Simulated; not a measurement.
Reactions of CH8AlBGe (`B[CH2][AlH][GeH3]`).

Isolated molecules relaxed with PBE0-D4/def2-TZVP; ΔE leaves out vibrations. CBS: MP2 limit from def2 TZ/QZ plus the TZ coupled-cluster correction, frozen cores. This one scheme is used for every species. Functionals use def2-TZVPP. def2 core potentials past Kr. For Ge, Se, Te outer-core shells are correlated without core-valence functions, which leaves a few kJ/mol of doubt a bond. Scalar relativity is left out up to krypton. Each species was taken in one conformer, which may not be the lowest.

```
                                                                         reaction  MP2/CBS(def2) (kcal/mol)  HF/CBS(def2) (kcal/mol)  ωB97M-V (kcal/mol)  CCSD(T)/CBS(def2) (kcal/mol)
                        `B[CH2][AlH][GeH3]` + H₂O → `[OH][GeH3]` + `B[CH2][AlH2]`                       3.2                     -3.7                 2.2                           4.2
                           `B[CH2][AlH][GeH3]` + `CBO` → `[AlH2][GeH3]` + `BCCBO`                      26.3                     20.3                25.1                          25.1
              `B[CH2][AlH][GeH3]` + `NB(O)F` → `OB(F)[NH][GeH3]` + `B[CH2][AlH2]`                       3.2                     -0.1                 3.7                           4.3
                `B[CH2][AlH][GeH3]` + `CC(N)=O` → `BNC(C)=O` + `[CH3][AlH][GeH3]`                     -17.7                    -21.2               -18.0                         -18.3
        `B[CH2][AlH][GeH3]` + `BC[SiH3]` → `B[CH]([SiH3])[GeH3]` + `B[CH2][AlH2]`                       4.5                      7.5                 6.7                           6.3
                 `B[CH2][AlH][GeH3]` + `CC[SeH]` → `B[Se]CC` + `[CH3][AlH][GeH3]`                     -15.0                    -12.9               -12.9                         -14.5
`B[CH2][AlH][GeH3]` + `[Cl][GeH2][Cl]` → `[Cl][GeH]([Cl])[GeH3]` + `B[CH2][AlH2]`                      -2.2                     -1.6                -1.7                          -1.1
                       `B[CH2][AlH][GeH3]` + H₂Te → `B[TeH]` + `[CH3][AlH][GeH3]`                     -10.2                     -8.7                -7.3                          -9.6
                            `B[CH2][AlH][GeH3]` + CH₄ → `[CH3][AlH][GeH3]` + `BC`                      11.2                      6.7                10.3                          10.6
                  `B[CH2][AlH][GeH3]` + `OC(O)O` → `BOC(O)O` + `[CH3][AlH][GeH3]`                     -22.6                    -26.9               -23.3                         -23.0
```

Largest T1 diagnostic: 0.015, for `B[TeH]`.

Wall times of runs on species here (3 to 13 atoms): PBE0-D4/def2-TZVPP single point (24 runs), 0.2 to 4.2 s each; B97M-V/def2-TZVPP single point (17 runs), 0.55 to 15 s each; wB97M-V/def2-TZVPP single point (24 runs), 0.55 to 17 s each; PBE0-D4/def2-TZVP relaxation (24 runs), 0.8 s to 1.9 min each; CCSD(T)/def2-TZVPP single point (24 runs), 0.3 s to 4.6 min each; PBE0-D4/def2-TZVP vibrational analysis (17 runs), 0.8 s to 2.3 min each. They ran on 2 to 4 threads of various Arm Neoverse and Intel Xeon processors (where recorded). Some hosts were shared with other jobs. The program was a development build.
